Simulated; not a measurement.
Results of a calculation; reference values are marked as such.
All-electron atom: Cf72+ in [Ar] 3d8. Code: a radial shooting solver on a logarithmic mesh with Libxc functionals. Model: scalar-relativistic Kohn-Sham, PBEsol, spin-polarised, spherical densities, finite nucleus; open shells are filled with parallel spins first (spin-orbit coupling, left out, can overturn this in heavy ions); Fermi nuclear charge, rms radius 5.84 fm (estimated from 0.836 A^(1/3) + 0.57 fm).

Normalised radial functions P(r) = r R(r), r in bohr:

```
   r/bohr * 4s down (the largest magnitude, 2.4, reaches the edge; | marks zero)
  0.00116                             |    *
 0.001308                             |    *
 0.001463                             |     *
  0.00165                             |     *
 0.001845                             |      *
 0.002081                             |      *
 0.002327                             |      *
 0.002624                             |      *
 0.002958                             |       *
 0.003309                             |       *
 0.003731                             |       *
 0.004173                             |       *
 0.004705                             |       *
 0.005263                             |       *
 0.005934                             |       *
  0.00669                             |      *
 0.007483                             |      *
 0.008437                             |     *
 0.009437                             |    *
  0.01064                             |   *
   0.0119                             | *
  0.01342                             *
  0.01513                           * |
  0.01692                         *   |
  0.01908                       *     |
  0.02134                     *       |
  0.02406                   *         |
  0.02691                  *          |
  0.03035                 *           |
  0.03421                 *           |
  0.03827                  *          |
  0.04315                    *        |
  0.04826                       *     |
  0.05441                           * |
  0.06086                             | *
  0.06862                             |       *
  0.07737                             |           *
  0.08654                             |               *
  0.09758                             |                *
   0.1091                             |               *
   0.1231                             |            *
   0.1376                             |     *
   0.1552                           * |
    0.175                  *          |
   0.1957          *                  |
   0.2207    *                        |
   0.2468  *                          |
   0.2783   *                         |
   0.3113      *                      |
   0.3509            *                |
   0.3957                  *          |
   0.4426                      *      |
    0.499                         *   |
   0.5582                           * |
   0.6293                            *|
   0.7039                             *
   0.7936                             *
```

4s down (empty): eigenvalue -5822.9 eV, 3 radial nodes at r = 0.0137, 0.0574, 0.151 bohr, <r> = 0.254 bohr, 90 % of the charge inside 0.359 bohr.

Cost: the run behind this needed 0.14 s of wall time on one thread (processor not recorded).
